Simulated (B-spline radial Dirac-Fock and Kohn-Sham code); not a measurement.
Ds⁶⁸⁺: scattering cross sections and density moments

System: darmstadtium as Ds⁶⁸⁺, 1s2 2s2 2p6 3s2 3p6 3d10 4s2 4p6 4d6 (predicted ground configuration).

These are calculated numbers from a radial finite-basis atomic code; the model is relativistic Hartree-Fock (Dirac-Fock) wave functions, averaged over the configuration.

| Property | Result |
| --- | --- |
| Sum of ⟨r⟩ | 5.681 bohr |
| Sum of ⟨r²⟩ | 1.184 bohr² |
| Sum of ⟨1/r⟩ | 968.51 per bohr |
| Langevin diamagnetic susceptibility | -0.937 × 10⁻⁶ cm³/mol |
| Lamb shielding (α²/3)Σ⟨1/r⟩ | 17190 ppm |

Coherent scattering is the Thomson cross section weighted by f₀², without anomalous dispersion; incoherent scattering is Klein-Nishina weighted by S. The Lamb formula is the non-relativistic shielding expression. Electron correlation is left out. A dash stands where the photon energy is too low for the impulse approximation behind that column.

```csv
hν (keV),coherent (b),incoherent (b),incoherent per electron (b)
1,1172,–,–
2,1167,–,–
5,1135,–,–
17.4793,827.8,–,–
20,759.4,–,–
50,306.6,9.578,0.228
100,116.0,12.76,0.304
200,38.66,13.45,0.320
```
